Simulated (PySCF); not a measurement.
Species: C₅H₄O₃.
Cartesian coordinates in Å at the GFN2-xTB level; atoms count from 1:
```
atom  x, y, z in Å
C1    -2.3016    1.2691   -0.4041
C2    -1.7211    0.2752   -0.0788
C3    -0.9847   -0.9192    0.2920
C4     0.3964   -0.8294   -0.3185
O5     0.8040   -1.4552   -1.2403
O6     1.1311    0.1144    0.3805
C7     2.3261    0.5836   -0.0455
O8     2.8812    0.3456   -1.0626
H9    -2.8345    2.1298   -0.6781
H10   -0.9020   -0.9722    1.3798
H11   -1.4904   -1.8061   -0.0947
H12    2.6968    1.2638    0.7414
```

Computed with PBE0/def2-SVPD in PySCF (dipole) on a GFN2-xTB geometry, gas phase.

Take the most abundant isotopes and a rigid rotor. The values belong to one conformer with, in the numbering `[CH:1]#[C:2][CH2:3][C:4](=[O:5])[O:6][CH:7]=[O:8]`, C2–C3–C4–O5 -107°, C3–C4–O6–C7 -169°, C4–O6–C7–O8 5°.

(1) Give the principal moments of inertia and the rotational constants in MHz.

(2) Classify the top.

(3) What does the inertial defect say?

(4) Give the other two planar moments, Paa and Pbb, and the rms extents of the mass along the axes.

(5) Predict some low-J microwave lines.

(6) Estimate the classical rotational partition function at 10 K, 25 K and 500 K.

Results:

(1) Ia = 124.25, Ib = 379.23, Ic = 433.66 u·Å²; 505379 MHz·u·Å²/I gives A = 4067, B = 1333, C = 1165 MHz.

(2) An asymmetric top. Ray's parameter κ = (2B − A − C)/(A − C) = -0.885; −1 is the prolate and +1 the oblate limit.

(3) Not planar: Δ = Ic − Ia − Ib = -69.82 u·Å². For a rigid frame Δ = −2 Σ m c², so Σ m c² = 34.91 u·Å² lies off the ab plane: 5.27 from hydrogen and 29.64 from heavier atoms. The atom farthest from that plane is 1.70 Å away.

(4) Paa = Σ m a² = (Ib + Ic − Ia)/2 = 344.32 and Pbb = Σ m b² = (Ia + Ic − Ib)/2 = 89.34 u·Å². With the mass M = 112.02 u, the rms extents √(P/M) along a, b and c are 1.75, 0.89, 0.56 Å.

(5) The dipole components are |μa| = 2.43 D, |μb| = 1.36 D, |μc| = 2.72 D. Intensities carry the squares of the components, which stand as 0.80 : 0.25 : 1.00 (a : b : c). Some of the stronger lines:

| type | branch | J(Ka,Kc) | MHz | lower level (cm⁻¹) |
| --- | --- | --- | --- | --- |
| a | Q | 2(1,1) ← 2(1,2) | 502 | 0.336 |
| c | Q | 1(1,1) ← 1(0,1) | 2735 | 0.083 |
| b | Q | 3(1,2) ← 3(0,3) | 3352 | 0.499 |
| b | R | 3(0,3) ← 2(1,2) | 4890 | 0.336 |
| a | R | 2(1,1) ← 1(1,0) | 5163 | 0.180 |
| b | R | 1(1,1) ← 0(0,0) | 5233 | 0.000 |
| c | R | 1(1,0) ← 0(0,0) | 5400 | 0.000 |
| a | R | 3(1,3) ← 2(1,2) | 7239 | 0.336 |
| c | R | 2(1,1) ← 1(0,1) | 8065 | 0.083 |
| b | Q | 2(2,0) ← 2(1,1) | 8211 | 0.352 |
| b | R | 2(2,1) ← 1(1,0) | 13367 | 0.180 |
| c | R | 2(2,0) ← 1(1,0) | 13375 | 0.180 |
| c | Q | 3(3,1) ← 3(2,1) | 14059 | 0.877 |
| b | R | 3(2,2) ← 2(1,1) | 15698 | 0.352 |
| c | R | 3(3,0) ← 2(2,0) | 21583 | 0.626 |
| b | R | 3(3,0) ← 2(2,1) | 21590 | 0.626 |

(6) Point group C1, symmetry number σ = 1; q = (√π/σ)·√((kT/h)³/(ABC)), k/h = 20836.6 MHz/K: 2120 at 10 K, 8380 at 25 K, 750000 at 500 K.

No frequency check. Constants of a rigid frame at the computed geometry: no zero-point averaging, no centrifugal distortion.

The TDDFT PBE0/def2-SVPD run behind this (12 atoms in its input) took 23 s of wall time on one thread of Intel Xeon Platinum 8375C, with a peak memory of 0.8 GiB. The host was shared with other jobs, which can slow a run.
